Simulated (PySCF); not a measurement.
Cost against size for one kind of job: delta-SCF UKS SCAN, pcX-2 on the ionised atom, pcseg-1 elsewhere, spin-free X2C in PySCF 2.14.0. Hardware: one thread, Arm Neoverse V2, no GPU (shared host). Other jobs ran on the host; a repeat could differ by tens of per cent or more.

```csv
species (SMILES),atoms,electrons,basis functions,SCF cycles,core holes,wall time
[C-]#[S+],2,22,74,43,3,1.5 s
CBCB(F)F,12,46,145,84,5,30 s
CC[SiH2][SeH],12,68,155,58,4,29 s
O=C=C(Cl)C(F)(F)F,8,70,158,127,7,?
FC(F)(Cl)[C@H]1CO1,10,64,159,137,8,48 s
```

Question: Estimate the withheld figures.

Answer: `O=C=C(Cl)C(F)(F)F`: 50 s.

Question: With all rows, how does the wall time grow with the number of basis functions N?

Answer: A straight line through log(time) against log(N) has slope 4.4 between N = 74 and 159, and the rows scatter about it by a factor of about 1.2 (standard error of the fit). This is a fit to these rows, whose iteration counts differ, not the method's formal scaling.
